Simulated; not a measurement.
Bond length: PBE against PBE0 for 12 species with C–C bonds (Å; each level at its own relaxed geometries; where no basis is named, def2-TZVP; DFT functionals carry a dispersion term only where D3 is named).

```json
[
 {"species": "[C3H9Ge]+, singlet", "quantity": "mean C–C bond", "PBE": "1.449", "PBE0": "1.442", "PBE − PBE0": "+0.007"},
 {"species": "C3H9Ga (SMILES C[CH](C)[GaH2]), singlet", "quantity": "mean C–C bond", "PBE": "1.534", "PBE0": "1.525", "PBE − PBE0": "+0.009"},
 {"species": "GeH3(tBu) (SMILES C[C](C)(C)[GeH3]), singlet", "quantity": "mean C–C bond", "PBE": "1.535", "PBE0": "1.525", "PBE − PBE0": "+0.009"},
 {"species": "C3H10Al2 (SMILES C[CH2][AlH][CH2][AlH2]), singlet", "quantity": "mean C–C bond", "PBE": "1.537", "PBE0": "1.528", "PBE − PBE0": "+0.009"},
 {"species": "C2H7ClSi (SMILES CC[SiH2]Cl), singlet", "quantity": "mean C–C bond", "PBE": "1.535", "PBE0": "1.526", "PBE − PBE0": "+0.009"},
 {"species": "C2H4OSi (SMILES OC1=C[SiH2]1), singlet", "quantity": "mean C–C bond", "PBE": "1.341", "PBE0": "1.332", "PBE − PBE0": "+0.009"},
 {"species": "C2H8Ge2 (SMILES C=[CH][GeH2][GeH3]), singlet", "quantity": "mean C–C bond", "PBE": "1.338", "PBE0": "1.328", "PBE − PBE0": "+0.010"},
 {"species": "C2H2F2Si (SMILES FC1=C[Si@@H]1F), singlet", "quantity": "mean C–C bond", "PBE": "1.347", "PBE0": "1.337", "PBE − PBE0": "+0.010"},
 {"species": "C2H6Si (SMILES C=C[SiH3]), singlet", "quantity": "mean C–C bond", "PBE": "1.340", "PBE0": "1.330", "PBE − PBE0": "+0.010"},
 {"species": "C3H7Al (SMILES C=[CH][AlH][CH3]), singlet", "quantity": "mean C–C bond", "PBE": "1.347", "PBE0": "1.337", "PBE − PBE0": "+0.010"},
 {"species": "C2H5ClSi (SMILES C=C([SiH3])Cl), singlet", "quantity": "mean C–C bond", "PBE": "1.337", "PBE0": "1.326", "PBE − PBE0": "+0.011"},
 {"species": "C2H6GaN (SMILES C=[C](N)[GaH2]), singlet", "quantity": "mean C–C bond", "PBE": "1.357", "PBE0": "1.345", "PBE − PBE0": "+0.012"}
]
```

Over these rows PBE lies above PBE0 in 12 and below it in 0. Mean signed difference +0.009 Å (median +0.009), mean absolute 0.009 Å. Range: +0.007 ([C3H9Ge]+, singlet) to +0.012 (C2H6GaN (SMILES C=[C](N)[GaH2]), singlet); nearest: [C3H9Ge]+, singlet. The [C3H9Ge]+ row is an isomer with C–C bonding, not the trimethylgermyl cation (CH3)3Ge+, which has no C–C bond; it need not be the most stable isomer of that formula.

PBE0 is itself an approximate functional, so these are differences between two approximations. How the rows were picked: each rests on the lowest structure that PBE0 found for a species, here main-group singlets alone whose bonds of this kind lie within 0.06 Å of each other, and only if it has the bonds drawn (isomer and cluster sets apart). 34 such values of this class stand on points that pass the checks (modes over 15 cm⁻¹, clear bonding, no singlet with degenerate open orbitals and, where defined, T1 under 0.022 for singlets or 0.03 for open shells and <S²> within 0.1 of the pure value); species with a large T1 in CCSD(T) are not taken. For 34 of them PBE reaches like points (same bonds, angles within 12°, torsions within 30°, angle sums at three-coordinate atoms within 8°) that pass too. These 12, one a species, are a random draw from those not tabulated elsewhere. Differences are taken before rounding.

C3H9Ga (SMILES C[CH](C)[GaH2]), singlet, GeH3(tBu) (SMILES C[C](C)(C)[GeH3]), singlet, C2H6GaN (SMILES C=[C](N)[GaH2]), singlet, C3H7Al (SMILES C=[CH][AlH][CH3]), singlet: The multiplicity was held at 1; other spin states were not compared, and one may lie lower.
